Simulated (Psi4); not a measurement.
Two rigid molecules brought together: CH4 ··· CHF3 (SMILES C and FC(F)F). Monomers: optimised at B3LYP-D3(BJ) (def2-TZVP), held rigid. Orientation: a random orientation, not optimised. Only R, the distance of the centres of mass, is varied, so the lowest point isn't the relaxed dimer.

Geometry at R = 4.35 Å (first 5 atoms: monomer A):
```
10

C      0.0000     0.0000     0.0000
H      0.9347    -0.5591    -0.0043
H      0.1635     0.9839    -0.4375
H     -0.3512     0.1122     1.0248
H     -0.7470    -0.5370    -0.5830
F     -4.6198     0.9630     1.3862
C     -4.2977    -0.2690     0.9686
F     -4.7193    -1.1522     1.8841
F     -2.9630    -0.3528     0.8793
H     -4.7575    -0.4745     0.0017
```

Computed with: PBE/def2-TZVP, counterpoise-corrected (Psi4); PBE-D3(BJ)/def2-TZVP, counterpoise-corrected (Psi4); B3LYP/def2-TZVP, counterpoise-corrected (Psi4); SAPT0/jun-cc-pVDZ, frozen core (Psi4).

Interaction energies in kJ/mol; the last columns give the difference from SAPT0:

```csv
R / Å,PBE/def2-TZVP,PBE-D3(BJ)/def2-TZVP,B3LYP/def2-TZVP,SAPT0/jun-cc-pVDZ,PBE/def2-TZVP − SAPT0/jun-cc-pVDZ,PBE-D3(BJ)/def2-TZVP − SAPT0/jun-cc-pVDZ,B3LYP/def2-TZVP − SAPT0/jun-cc-pVDZ
3.74,29.16,26.27,31.44,28.70,0.46,-2.43,2.74
3.96,11.77,9.34,13.57,11.52,0.25,-2.19,2.05
4.11,5.95,3.80,7.62,5.87,0.09,-2.07,1.75
4.35,1.55,-0.19,3.09,1.62,-0.07,-1.82,1.47
4.58,0.02,-1.38,1.43,0.14,-0.12,-1.52,1.29
4.78,-0.41,-1.56,0.84,-0.31,-0.10,-1.25,1.15
5.03,-0.49,-1.37,0.52,-0.43,-0.06,-0.93,0.95
5.37,-0.35,-0.94,0.33,-0.36,0.01,-0.59,0.69
5.89,-0.13,-0.46,0.16,-0.21,0.08,-0.25,0.37
6.54,-0.02,-0.18,0.05,-0.10,0.09,-0.08,0.15
7.58,0.00,-0.06,0.01,-0.04,0.04,-0.02,0.05
8.86,0.00,-0.02,0.00,-0.01,0.02,-0.01,0.02
```

PBE/def2-TZVP is furthest from SAPT0/jun-cc-pVDZ at 3.74 (0.46 kJ/mol, above); its mean absolute difference over the points is 0.11 kJ/mol.

PBE-D3(BJ)/def2-TZVP is furthest from SAPT0/jun-cc-pVDZ at 3.74 (-2.43 kJ/mol, below); its mean absolute difference over the points is 1.10 kJ/mol.

B3LYP/def2-TZVP is furthest from SAPT0/jun-cc-pVDZ at 3.74 (2.74 kJ/mol, above); its mean absolute difference over the points is 1.06 kJ/mol.
